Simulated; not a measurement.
Series: octahedral metal halide clusters. Isolated molecules, 0 K electronic values unless said otherwise. Each species was relaxed from one start; no search for lower structures was made at this level. Multiplicities of some members were assumed. In the def2 sets, heavy atoms carry core potentials.

Level of theory: PBE0-D3(BJ)/def2-SVPD // PBE-D3(BJ)/def2-SVP run with an electronic-structure code. All candidates: charge +2, multiplicity 1.

```json
{
 "LUMO": "-8.68 eV",
 "HOMO–LUMO gap": "2.34 eV",
 "HOMO": "-11.02 eV"
}
```

Problem. Name which member has these values.
A. [Re6Se8(H2O)6]2+
B. [Ta6Cl12(H2O)6]2+
C. [Nb6Cl12(H2O)6]2+

Solution. C, [Nb6Cl12(H2O)6]2+. The others give [Re6Se8(H2O)6]2+: -8.04 eV, 3.94 eV, -11.98 eV; [Ta6Cl12(H2O)6]2+: -8.12 eV, 2.61 eV, -10.73 eV
